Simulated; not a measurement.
The numbers below are computed, except where a source is named.
Question: Valence configurations of the dubnium ion Db+ (all share [Rn]). Level of theory: scalar-relativistic Kohn-Sham, BLYP, spin-unpolarised, spherical densities, point nucleus (a radial shooting solver on a logarithmic mesh with Libxc functionals). Order these by energy: 5f13 6d3 7s2; 5f14 6d2 7p2; 5f14 6d3 7s1; 5f14 6d2 7s2; 5f11 6d4 7s2 7p1; 5f14 6d2 7s1 7p1; 5f14 6d1 7s1 7p2; 5f12 6d2 7s2 7p2; 5f13 6d2 7s2 7p1; 5f10 6d5 7s2 7p1.

Answer: From the lowest, in eV above it: 5f14 6d2 7s2 0.000; 5f14 6d3 7s1 2.982; 5f14 6d2 7s1 7p1 6.944; 5f14 6d1 7s1 7p2 12.249; 5f14 6d2 7p2 14.272; 5f13 6d3 7s2 23.686; 5f13 6d2 7s2 7p1 29.371; 5f12 6d2 7s2 7p2 66.889; 5f11 6d4 7s2 7p1 92.143; 5f10 6d5 7s2 7p1 130.28. NIST lists [Rn] 5f14 6d2 7s2 as the ground configuration; this level of theory agrees among the configurations tried. The energies are those of spherical spin-averaged densities, not of single terms.

Cost: 10 timed runs behind this needed 0.28 to 0.29 s of wall time each (median 0.28 s), on one thread (processor not recorded).
